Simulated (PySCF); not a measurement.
A PySCF script (with the pyscf-properties extension) for the NMR shieldings of `InChI=1S/CH12N4OSi2/c1-4-8(6)5-7(2)3/h4-8H,2-3H2,1H3/t8-/m1/s1`, on a GFN2-xTB geometry:

```python
import basis_set_exchange as bse
import numpy as np
from pyscf import gto, dft
from pyscf.prop import nmr

atoms = """
C     2.133600    0.982094   -2.432336
N     1.837778    1.236158   -1.044814
Si    1.213455    0.022510    0.008973
O     1.113485    0.666062    1.506993
N    -0.391877   -0.502236   -0.320523
Si   -1.535687   -1.129089    0.835572
N    -2.956453   -1.394575   -0.113183
N    -1.765909   -0.088457    2.197343
H     1.245496    1.024905   -3.075030
H     2.564687   -0.012756   -2.517752
H     2.859960    1.710106   -2.800676
H     1.492017    2.175704   -0.913543
H     2.202108   -1.058819   -0.014500
H     1.898450    1.081131    1.852893
H    -0.563607   -0.772514   -1.274373
H    -1.136130   -2.421998    1.388038
H    -3.268046   -0.645082   -0.710442
H    -3.747582   -1.776927    0.376452
H    -0.911777    0.152654    2.676466
H    -2.289116    0.761808    2.045950
"""
names = dict.fromkeys(["C", "N", "Si", "O", "H"], "pcSseg-1")
basis = {el: gto.basis.parse(bse.get_basis(n, elements=[el], fmt="nwchem")) for el, n in names.items()}
mol = gto.M(atom=atoms, basis=basis, charge=0, verbose=0)
mf = dft.RKS(mol, xc="PBE0")
mf.grids.level = 2
mf.grids.alignment = dft.numint.BLKSIZE   # the property module wants whole blocks of grid points
mf.conv_tol = 1e-9
mf.kernel()

calc = nmr.RKS(mf)   # GIAO
C = mf.mo_coeff
Co = C[:, mf.mo_occ > 0]
resp = mf.gen_response(singlet=True, hermi=2)
def vind(x):   # induced exchange potential for any number of trial vectors
    d = np.einsum("pi,xij,qj->xpq", C, 2 * x.reshape(-1, C.shape[1], Co.shape[1]), Co, optimize=True)
    return np.einsum("xpq,pi,qj->xij", resp(d - d.transpose(0, 2, 1)), C, Co, optimize=True).ravel()
mo1, _ = nmr.rhf.solve_mo1(calc, with_cphf=vind)
sigma = calc.kernel(mo1)
for i, s in enumerate(sigma):   # ppm
    print("%2d %-2s %9.2f" % (i, mol.atom_pure_symbol(i), np.trace(s) / 3))
```

**Question.** What does it print?

**Answer.** 
```
 0 C     158.72
 1 N     226.79
 2 Si    382.89
 3 O     296.32
 4 N     212.02
 5 Si    381.63
 6 N     247.40
 7 N     223.86
 8 H      29.00
 9 H      29.16
10 H      28.88
11 H      31.39
12 H      26.62
13 H      30.57
14 H      30.99
15 H      26.75
16 H      31.51
17 H      31.59
18 H      30.44
19 H      31.12
```

These numbers come from an equivalent density-fitted implementation of the same equations, which agrees with the script to about 0.01 ppm for H and up to a few tenths of a ppm for heavy atoms, so last digits may differ.

**Question.** Turn these shieldings into chemical shifts. Scale: $^{13}$C (σref 186.93) and $^{29}$Si (σref 349.16) and $^{1}$H (σref 31.72) against TMS; $^{15}$N (σref 267.73) against NH3; H2O for $^{17}$O (σref 336.08) (reference shieldings calculated alike).

**Answer.** Averaging equivalent atoms: C 0: 28.2; N 4: 55.7; N 7: 43.9; N 1: 40.9; N 6: 20.3; Si 5: -32.5; Si 2: -33.7; O 3: 39.8; H 12: 5.10; H 15: 4.97; H 8/9/10: 2.70; H 13: 1.14; H 18/19: 0.94; H 14: 0.73; H 11: 0.33; H 16/17: 0.17 ppm. Experimental scales use liquid or dissolved standards, which lie at an offset from isolated NH3 (liquid NH3: subtract about 20 ppm) and H2O (liquid H2O: subtract about 36 ppm).

Size and cost of the density-fitted run: 210 basis functions, 55 s wall time on 1 thread of an Arm Neoverse V1, shared host; peak memory 0.93 GiB.
